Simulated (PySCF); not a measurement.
# Computed structure and properties of [Yb(CH3)3]−

System: [Yb(CH3)3]− (singlet in the valence; each metal's 4f electrons, 14 of them, lie in its core potential, out of spins and levels); start: displaced along the imaginary mode (C3). Method: PySCF 2.14.0, RKS PBE0, Yb lcecp-0-SVP with ECP60, C def2-SVP, H def2-SVP; non-relativistic Hamiltonian with scalar-relativistic core potentials where named; density fitting; no spin-orbit coupling.

Input of the relaxation:

```python
mol = gto.M(atom='''
Yb     0.00000     0.00000    -0.00143
C      2.62682    -0.00462     0.00396
H      3.08288     0.72220    -0.74635
H      3.06362     0.29945     1.01263
H      3.08046    -1.02006    -0.23111
C     -1.30941     2.27721     0.00396
H     -2.16689     2.30875    -0.74635
H     -1.79114     2.50345     1.01263
H     -0.65684     3.17779    -0.23111
C     -1.31742    -2.27258     0.00396
H     -0.91600    -3.03096    -0.74635
H     -1.27248    -2.80290     1.01263
H     -2.42363    -2.15773    -0.23111''',
    basis={'Yb': 'lcecp-0-SVP', 'C': 'def2-SVP', 'H': 'def2-SVP'},
    ecp={'Yb': 'lcecp-0-SVP'},
    charge=-1, spin=0)
mf = dft.RKS(mol, xc='PBE0')
mf.grids.atom_grid = (50, 194)  # f atoms: unpruned, at least (60, 302)
mf = mf.density_fit()  # fitting sets: Yb AutoAux, C def2-universal-JKFIT, H def2-universal-JKFIT
mf.conv_tol = 1e-08; mf.max_cycle = 55
mf.kernel(dm0)  # dm0: converged density of the start geometry
# quasi-Newton relaxation in Cartesian coordinates to a largest gradient under 0.00045 Eh/bohr, steps kept in the point group
```

Run from Python with OMP_NUM_THREADS=2; the lines above give its settings. Where DIIS fails, smearing, a level shift and second-order steps follow.
It took 22 s on 2 threads of Intel(R) Xeon(R) 6975P-C (Granite Rapids), on a shared host, from the converged density of the start.

Course of the relaxation:

```
step  energy above end (eV)  largest force component within the symmetry (eV/Å)
   0                 0.0997                                               0.740
   1                 0.0005                                               0.038
   2                 0.0001                                               0.020
   3                 0.0000                                               0.006
   4                 0.0000                                               0.006
```

Relaxed geometry (C3):

```xyz
13

Yb    0.0000    0.0000   -0.0065
C     2.6277   -0.0039    0.0042
H     3.0835    0.7017   -0.7254
H     3.0623    0.2912    0.9857
H     3.0831   -0.9927   -0.2237
C    -1.3104    2.2776    0.0042
H    -2.1494    2.3196   -0.7254
H    -1.7833    2.5064    0.9857
H    -0.6818    3.1664   -0.2237
C    -1.3173   -2.2737    0.0042
H    -0.9341   -3.0212   -0.7254
H    -1.2790   -2.7976    0.9857
H    -2.4013   -2.1737   -0.2237
```

| contact | Å |
| --- | --- |
| Yb1–C2 (CH3) | 2.628 |
| Yb1–C6 (CH3) | 2.628 |
| Yb1–C10 (CH3) | 2.628 |

On the finer grid (75, 302):

| Property | Result |
| --- | --- |
| HOMO | not given (4f levels lie in the core) |
| LUMO | not given (4f levels lie in the core) |
| Dipole about the centre of mass | 0.04 D |
| Set of Mulliken populations of Yb1 outside the core potential | s 2.48, p 6.35, d 0.56, f 0.00 |
| D3(BJ) dispersion energy (not in the energies) | -0.173 eV |

```json
{"atom": "Yb1", "Mulliken (e)": "0.60", "Löwdin (e)": "0.42", "spin (e)": "0.00"}
{"atom": "C2", "Mulliken (e)": "-0.51", "Löwdin (e)": "-0.48", "spin (e)": "0.00"}
{"atom": "H3", "Mulliken (e)": "-0.01", "Löwdin (e)": "0.00", "spin (e)": "0.00"}
{"atom": "H4", "Mulliken (e)": "-0.01", "Löwdin (e)": "0.00", "spin (e)": "0.00"}
{"atom": "H5", "Mulliken (e)": "0.00", "Löwdin (e)": "0.00", "spin (e)": "0.00"}
{"atom": "C6", "Mulliken (e)": "-0.51", "Löwdin (e)": "-0.48", "spin (e)": "0.00"}
{"atom": "H7", "Mulliken (e)": "-0.01", "Löwdin (e)": "0.00", "spin (e)": "0.00"}
{"atom": "H8", "Mulliken (e)": "-0.01", "Löwdin (e)": "0.00", "spin (e)": "0.00"}
{"atom": "H9", "Mulliken (e)": "0.00", "Löwdin (e)": "0.00", "spin (e)": "0.00"}
{"atom": "C10", "Mulliken (e)": "-0.51", "Löwdin (e)": "-0.48", "spin (e)": "0.00"}
{"atom": "H11", "Mulliken (e)": "-0.01", "Löwdin (e)": "0.00", "spin (e)": "0.00"}
{"atom": "H12", "Mulliken (e)": "-0.01", "Löwdin (e)": "0.00", "spin (e)": "0.00"}
{"atom": "H13", "Mulliken (e)": "0.00", "Löwdin (e)": "0.00", "spin (e)": "0.00"}
```

The 4f levels lie in the core potential and are missing.

On the grid (50, 194), as all that follows. Harmonic modes: 3 unstable but soft, so probably a saddle point, though modes this soft are near the noise (counted below −25 cm⁻¹); lowest -36 cm⁻¹ (negative: unstable), highest 3031 cm⁻¹, zero-point energy 2.595 eV.

Taking off one CH3 (charge -1, singlet; the rest: singlet) in vacuum, both parts rigid, costs 3.75 eV; the small basis without counterpoise inflates it.

Rigid scan of CH3 along the line from its metal:

distance to C2 (Å), energy (eV) and a bar:
```
     2.33      0.292 ######
     2.43      0.114 ##
     2.53      0.025 #
     2.63      0.000 
     2.73      0.021 
     2.83      0.075 ##
     3.03      0.243 #####
     3.33      0.560 ############
     3.73      0.986 #####################
     4.23      1.440 ##############################
```

One start shape was tried, so this needn't be the lowest isomer.

An lcecp potential fixes the number of 4f electrons, so in runs with it no electron can move into or out of that shell.
